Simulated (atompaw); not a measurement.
## Pseudopotential generation for Re: PAW (atompaw), PBE, scalar-relativistic.

Input for atompaw 4.2.0.5:

```
Re 75
GGA-PBE scalarrelativistic loggrid 2001 logderivrange -2 5 176
6 6 5 4 0 0
6 0 1.75
6 1 0.25
5 2 5
0 0 0
c
c
c
c
c
v
c
c
c
c
v
c
c
v
c
2
3.00 2.65 2.10 1.90
y
1.95
n
y
0.4
n
y
0.4
n
custom rrkj gramschmidtortho besselshape
3 0.5 vpsmatchnc
3.00
2.10
3.00
3.00
3.00
2.45
PWSCFOUT
UPFDX 0.0125d0 UPFXMIN -7.d0 UPFZMESH 75.d0
END
```

Command:

```bash
atompaw < Re.input > Re.log
```

The program printed (summary file):

```
[... start of the log left out ...]
   Valence                  :     -674.70771100909633

 PAW parameters:
       lmax =            2
         rc =    3.0181283919792654
        irc =         1522
   rc_shape =    2.6501944470576082
    rc_vloc =    2.1001168171714508
    rc_core =    1.9082743597007183
   Vloc: VPS match (norm-conservation) with l= 3;e=   5.0000E-01
   Projector type: RRKJ pseudization + Gram-Schmidt ortho.
   Bessel compensation charge shape zeroed at   2.6502E+00

 Number of basis functions     6
 No.   n  nodes  l      Energy         Cp coeff         Occ
  1    6    5    0   -0.4595127E+00  0.1000000E+01  0.1750000E+01
  2  999    6    0    0.1950000E+01  0.5917135E+00  0.0000000E+00
  3    6    4    1   -0.1139966E+00  0.1000000E+01  0.2500000E+00
  4  999    5    1    0.4000000E+00  0.6369121E-02  0.0000000E+00
  5    5    2    2   -0.4247606E+00  0.1000000E+01  0.5000000E+01
  6  999    3    2    0.4000000E+00 -0.2069358E+02  0.0000000E+00

 Eigenvalues of overlap operator (in the basis of projectors):
    1       -1.74575790E-01
    2        3.97010157E-01
    3        2.00686927E+00
    4        6.61714340E+00
    5        1.47545862E+01
    6        1.44909040E+06

The overlap operator has at least one negative eigenvalue!
It might be not positive definite...
Program is stopping.
This probably means that your projectors are too similar
or that your PAW basis is incomplete.
Advice: try to change your input parameters (f.i. : reference energies).
```

The run stopped because the overlap operator built from these waves and projectors is not positive definite.

The run took about 7.2 s on one core of a shared server CPU.
